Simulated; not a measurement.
Ionisation ladder of curium, from Cm88+ to Cm95+. Each ion is in the ground configuration listed by NIST, and IE = E(next ion) - E(this ion), with E = 0 for the bare nucleus. All-electron calculation, non-relativistic Kohn-Sham, LDA (Slater exchange, Perdew-Wang correlation), spin-unpolarised, spherical densities, point nucleus; relativity is left out, which matters for an element this heavy. Program: a radial shooting solver on a logarithmic mesh with Libxc functionals.

| species | configuration | E (hartree) | IE, Delta-SCF (eV) | -e(HOMO) (eV) | HOMO | <r> HOMO (bohr) | IE, NIST (eV) | kind | error (eV) |
|---|---|---|---|---|---|---|---|---|---|
| Cm88+ | [He] 2s2 2p4 | -15579.8020 | 28052 | 27836 | 2p | 0.0541 | 28700 | theory | -648.0 |
| Cm89+ | [He] 2s2 2p3 | -14548.9095 | 28485 | 28268 | 2p | 0.0538 | 29100 | theory | -615.1 |
| Cm90+ | [He] 2s2 2p2 | -13502.1096 | 28917 | 28701 | 2p | 0.0536 | 34600 | theory | -5682.9 |
| Cm91+ | [He] 2s2 2p1 | -12439.4264 | 29347 | 29133 | 2p | 0.0534 | 35200 | theory | -5853.3 |
| Cm92+ | [He] 2s2 | -11360.9534 | 29945 | 29771 | 2s | 0.0635 | 36000 | theory | -6055.1 |
| Cm93+ | [He] 2s1 | -10260.4981 | 30274 | 30116 | 2s | 0.0633 | 36493 | theory | -6219.0 |
| Cm94+ | [He] | -9147.9489 | 123794 | 123071 | 1s | 0.0157 | 143311 | theory | -19516.7 |
| Cm95+ | 1s1 | -4598.5908 | 125134 | 124504 | 1s | 0.0156 | 145740 | theory | -20606.1 |

Reference values: NIST Atomic Spectra Database (exp. = measured, semi-emp. = semi-empirical, theory = theoretical value adopted there). Errors are taken from the NIST values before rounding. The ionisation energy per charge of the ion left behind rises most, in proportion, at Cm94+ ([He]), from 322.06 to 1303.1 eV. Relativity is left out here, which matters for elements this heavy. Spin polarisation and multiplet splitting are left out, so open shells lie too high by an amount that depends on their filling.

Beside tabulated values, note that spin-unpolarised runs miss the spin-polarisation part of the exchange energy of open shells.

Cost: 8 timed runs behind this needed 0.02 to 0.03 s of wall time each (median 0.03 s), on one thread (processor not recorded).
